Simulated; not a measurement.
Isolated molecules relaxed with PBE0-D4/def2-TZVP; ΔE leaves out vibrations. CBS: MP2 limit from def2 TZ/QZ plus the TZ coupled-cluster correction, frozen cores. Functionals use def2-TZVPP. B3LYP here is the variant with VWN-RPA as its local correlation; programs differ in this. Each species was taken in one conformer, which may not be the lowest.

Reaction (isomerisation): `[SiH3]BCS[SiH3]` → `B[SiH](S)[SiH2]C`

`[SiH3]BCS[SiH3]`:

Z-matrix (Å, degrees):
```
Si
B 1 2.020
H 1 1.492 2 108.4
H 1 1.488 2 112.7 3 119.7
H 1 1.489 2 111.0 3 -118.4
C 2 1.555 1 124.1 3 63.3
H 2 1.200 1 120.8 3 -112.6
S 6 1.819 2 115.8 1 11.5
H 6 1.096 2 111.1 1 139.1
H 6 1.103 2 103.3 1 -108.6
Si 8 2.126 6 99.4 2 -170.1
H 11 1.488 8 111.0 6 -60.5
H 11 1.483 8 106.8 6 179.4
H 11 1.488 8 110.7 6 59.3
```

`B[SiH](S)[SiH2]C`:

```xyz
14

B     0.092   -2.301   -0.510
Si   -0.765   -0.611   -1.108
S    -2.682   -0.193   -0.203
Si    0.747    1.094   -0.491
C     0.672    1.366    1.364
H    -0.080   -2.727    0.595
H     0.890   -2.857   -1.207
H    -1.020   -0.529   -2.572
H    -2.304   -0.588    1.024
H     0.352    2.334   -1.216
H     2.135    0.742   -0.910
H     1.323    2.191    1.661
H     0.988    0.471    1.905
H    -0.348    1.610    1.668
```

```tsv
level	ΔE (kJ/mol)	difference from CCSD(T)/CBS
PBE-D4	-61.5	-7.6
PBE0-D4	-60.8	-6.9
B3LYP-D4	-54.0	-0.1
r2SCAN	-59.1	-5.2
PBE0	-59.4	-5.5
B3LYP	-52.5	1.4
SCS-MP2/def2-TZVPP	-47.9	6.0
CCSD(T)/def2-TZVPP	-54.2	-0.3
HF/def2-QZVPP	-44.5	9.4
CCSD/CBS(def2)	-53.3	0.6
CCSD(T)/CBS	-53.9	0
```

Largest T1 diagnostic among the species: 0.013.

In def2-TZVPP, CCSD(T) changes the Hartree–Fock value by −9.0 kJ/mol (the triples alone add −0.6 kJ/mol) and MP2 changes it by −6.3 kJ/mol.

CCSD(T)/CBS has its own doubt, a few kJ/mol and more with outer-core shells, so smaller differences from it don't rank the levels.

Wall times of runs on species here (14 atoms): PBE-D4/def2-TZVPP single point (2 runs), 4.1 to 4.2 s each; PBE0-D4/def2-TZVPP single point (2 runs), 5.5 to 6 s each; B3LYP-D4/def2-TZVPP single point (2 runs), 9 to 9.5 s each; MP2/def2-QZVPP single point (2 runs), 38 to 44 s each; PBE0-D4/def2-TZVP relaxation (2 runs), 64 s to 2.1 min each; CCSD(T)/def2-TZVPP single point (2 runs), 17 to 19 min each. They ran on 4 threads of Arm Neoverse V1. The hosts were shared, and the program was a development build.
